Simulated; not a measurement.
GaH2(NCO) (CH₂GaNO). The state is a triplet with charge 0. Geometry B3LYP-D4/def2-SVP, that of the neutral singlet; atoms count from 1.

```xyz
6

Ga    0.480    0.583    1.049
H     0.200    2.114    1.136
H     1.255   -0.341    2.036
N    -0.212   -0.257   -0.430
C    -0.648   -0.789   -1.415
O    -1.075   -1.311   -2.376
```

At PBE0-D4/def2-TZVP a singlet of charge 0 lies 4.63 eV below the triplet at the same geometry.

Problem. Estimate the Mulliken populations from the PBE0/def2-TZVP orbitals of the program.

Solution. 
```json
{"atom": "Ga1", "charge (e)": "-0.15", "spin (α − β)": "0.99"}
{"atom": "H2", "charge (e)": "0.06", "spin (α − β)": "0.20"}
{"atom": "H3", "charge (e)": "0.06", "spin (α − β)": "0.20"}
{"atom": "N4", "charge (e)": "-0.15", "spin (α − β)": "0.31"}
{"atom": "C5", "charge (e)": "0.34", "spin (α − β)": "0.03"}
{"atom": "O6", "charge (e)": "-0.17", "spin (α − β)": "0.26"}
```
Mulliken values and Mayer orders depend strongly on the basis.

Problem. Where does the spin sit?

Solution. Summed by element: Ga 0.99, H 0.40, N 0.31, C 0.03, O 0.26, of 2 unpaired in all. Largest on single atoms: Ga1 0.99, N4 0.31, O6 0.26.

Problem. And the Mayer bond orders between bonded heavy atoms (over 0.3)?

Solution. Ga1–N4 0.99 (1.84 Å); N4–C5 1.86 (1.20 Å); C5–O6 2.03 (1.17 Å).
